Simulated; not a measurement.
Mulliken charges of `O[C]1([GaH2])C=N1` from PBE/def2-TZVPP (PBE0-D4/def2-TZVP geometry).

```tsv
atom	x (Å)	y (Å)	z (Å)	charge (e)
O1	-0.369	0.819	1.398	-0.285
C2	-0.203	0.160	0.183	0.110
Ga3	1.679	-0.142	-0.316	0.154
C4	-1.332	-0.537	-0.388	-0.075
N5	-1.177	0.579	-0.937	-0.147
H6	-1.304	1.014	1.531	0.165
H7	2.847	0.388	0.578	-0.031
H8	1.911	-0.932	-1.650	-0.039
H9	-2.052	-1.349	-0.399	0.148
```

Q: By hand: the dipole of these point charges (1 e Å = 4.8032 D).

A: Σ q r = (-0.067, -0.291, -0.020) e Å, of length 0.299 e Å = 1.44 D.

Q: How does the dipole of the full density compare? (Best estimate.)

A: Computed: (-0.277, -0.349, 0.127) e Å, 2.23 D; the point charges give 0.65 times that, at 32° from its direction.

Point charges leave out the atoms' own dipoles, such as those of lone pairs, and Mulliken's split depends on the basis, so the two needn't agree.

Wall times of runs on this molecule (9 atoms): PBE0-D4/def2-TZVPP single point, 2.8 s; PBE0-D4/def2-TZVP relaxation, 2.2 min. They ran on 4 threads of Arm Neoverse V1. The hosts were shared, so the times are rough. The program was a development build.
